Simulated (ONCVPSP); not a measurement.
**How hard is this Th (Z = 90) ONCV potential?**

```json
{
  "Element": "thorium (Th)",
  "Generator": "ONCVPSP 4.0.1",
  "Type": "optimised norm-conserving Vanderbilt (ONCV)",
  "Functional": "LDA (Perdew-Zunger)",
  "Relativity": "fully relativistic",
  "Frozen core": "[Xe] 4f14 5d10",
  "Valence charge": "12",
  "Reference configuration": "6s2 6p6 6d2 7s1.5 (charge +0.5)",
  "Partial waves": "6s+7s: rc 2.35 bohr, ncon 3, nbas 6, qcut 4.3 1/bohr, 2 projectors; 6p: rc 2.85 bohr, ncon 4, nbas 9, qcut 5.8 1/bohr, 2 projectors, debl 0.5 Ha; 6d: rc 4.00 bohr, ncon 3, nbas 8, qcut 4.3 1/bohr, 2 projectors, debl 2.6 Ha; f scattering state at 0.15 Ha: rc 2.35 bohr, ncon 3, nbas 7, qcut 5.5 1/bohr, local",
  "Local potential": "the f channel",
  "Core correction": "Teter function fitted to the true core (icmod 2), fcfact 0.55"
}
```

Open shells are filled in proportion to 2j + 1.

In the p channel the program set the typed energies aside and used -0.894, 0.250 Ha (j = l + 1/2; the other j can differ). In the f channel the program set the typed energies aside and used -0.238 Ha (j = l + 1/2; the other j can differ).

For each optimised wave give the share of its norm inside rc, the residual kinetic energy above qcut (Ha) and the cutoffs (Ha) for errors of 10, 1, 0.1 and 0.01 mHa per electron.

```json
{"wave": "6s", "norm inside rc": "0.940", "residual KE": "6.0e-05", "10 mHa": "5.1", "1 mHa": "7.2", "0.1 mHa": "9.3", "0.01 mHa": "22.3"}
{"wave": "7s", "norm inside rc": "0.082", "residual KE": "8.1e-05", "10 mHa": "4.4", "1 mHa": "7.2", "0.1 mHa": "9.3", "0.01 mHa": "20.4"}
{"wave": "6p j=3/2", "norm inside rc": "0.910", "residual KE": "5.8e-09", "10 mHa": "4.0", "1 mHa": "8.7", "0.1 mHa": "10.9", "0.01 mHa": "12.8"}
{"wave": "p projector 2 j=3/2", "norm inside rc": "0.079", "residual KE": "1.7e-08", "10 mHa": "2.8", "1 mHa": "8.1", "0.1 mHa": "10.9", "0.01 mHa": "12.9"}
{"wave": "6p j=1/2", "norm inside rc": "0.961", "residual KE": "4.1e-09", "10 mHa": "3.9", "1 mHa": "5.5", "0.1 mHa": "10.0", "0.01 mHa": "12.2"}
{"wave": "p projector 2 j=1/2", "norm inside rc": "0.101", "residual KE": "2.7e-08", "10 mHa": "3.4", "1 mHa": "5.4", "0.1 mHa": "10.5", "0.01 mHa": "12.8"}
{"wave": "6d j=5/2", "norm inside rc": "0.801", "residual KE": "3.2e-10", "10 mHa": "3.1", "1 mHa": "4.4", "0.1 mHa": "5.4", "0.01 mHa": "6.4"}
{"wave": "d projector 2 j=5/2", "norm inside rc": "0.208", "residual KE": "1.1e-06", "10 mHa": "5.1", "1 mHa": "6.8", "0.1 mHa": "8.1", "0.01 mHa": "9.0"}
{"wave": "6d j=3/2", "norm inside rc": "0.835", "residual KE": "6.6e-10", "10 mHa": "3.3", "1 mHa": "4.6", "0.1 mHa": "5.7", "0.01 mHa": "6.6"}
{"wave": "d projector 2 j=3/2", "norm inside rc": "0.214", "residual KE": "1.4e-06", "10 mHa": "5.4", "1 mHa": "6.9", "0.1 mHa": "8.2", "0.01 mHa": "9.1"}
{"wave": "f projector 1 j=7/2", "norm inside rc": "0.850", "residual KE": "1.4e-03", "10 mHa": "13.1", "1 mHa": "17.6", "0.1 mHa": "51.4", "0.01 mHa": "not reached"}
{"wave": "f projector 1 j=5/2", "norm inside rc": "0.865", "residual KE": "1.6e-03", "10 mHa": "13.2", "1 mHa": "18.2", "0.1 mHa": "52.3", "0.01 mHa": "not reached"}
```

The occupied waves need 8.7 Ha and 11 Ha for 1 and 0.1 mHa. Note: ghosts flagged at negative energy: s at -97.6 eV, p1/2 at -4.3 eV, p1/2 at -3.2 eV; GHOST(+) flagged for p3/2 at 4.8 eV, d5/2 at 73.8 eV, d3/2 at 76.1 eV. A true bound ghost makes a file unfit for plane-wave use. 1 of 4 tests not solved or not reliable.

Cost: the ONCVPSP run behind this took 9.5 s on one thread (processor not recorded).
